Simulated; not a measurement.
Compare A (`C[CH2][Sn][NH2]`) with its isomer B (`C=[N][SnH2][CH3]`).

Calculated with an electronic-structure code (gas phase, PBE0-D4/def2-TZVP geometries, no zero-point term in ΔE). CBS: MP2 limit from def2 TZ/QZ plus the TZ coupled-cluster correction, frozen cores. Functionals use def2-TZVPP. B3LYP here is the variant with VWN-RPA as its local correlation; programs differ in this. Elements past krypton have def2 core potentials. For Sn outer-core shells are correlated without core-valence functions, which leaves a few kJ/mol of doubt a bond. Each species was taken in one conformer, which may not be the lowest.

(1) Which is lower in electronic energy at CCSD(T)/CBS, and by how much? (An estimate is asked.)

(2) Give E(B) − E(A) in kJ/mol with PBE-D4, r2SCAN-D4, HF/def2-TZVPP, ωB97M-V, B3LYP-D4, CCSD(T)/def2-TZVPP, CCSD/def2-TZVPP. (An estimate is asked.)

Largest T1 diagnostic: 0.015.

## Answers

(1) The calculation gave: A, by 143.3 kJ/mol.

(2) The program gave: PBE-D4 155.2, r2SCAN-D4 147.1, HF/def2-TZVPP 118.1, ωB97M-V 142.5, B3LYP-D4 152.5, CCSD(T)/def2-TZVPP 133.1, CCSD/def2-TZVPP 135.3. None reverses the order clearly.

The D4 term adds +3.7 kJ/mol with B3LYP and +1.8 kJ/mol with PBE0; it sums over pairs of atoms, weighted by their polarisabilities, and B3LYP, whose exchange is more repulsive, gets the larger term. In def2-TZVPP, CCSD(T) changes the Hartree–Fock value by +15.0 kJ/mol (the triples alone add −2.1 kJ/mol) and MP2 changes it by +31.9 kJ/mol.

Wall times of runs on species here (11 atoms): PBE-D4/def2-TZVPP single point (2 runs), 2 to 2.5 s each; r2SCAN-D4/def2-TZVPP single point (2 runs), 3.5 to 4.9 s each; wB97M-V/def2-TZVPP single point (2 runs), 9.5 to 11 s each; CCSD(T)/def2-TZVPP single point (2 runs), 2.7 to 3 min each. They ran on 4 threads of Arm Neoverse V2. The hosts were shared, and the program was a development build.
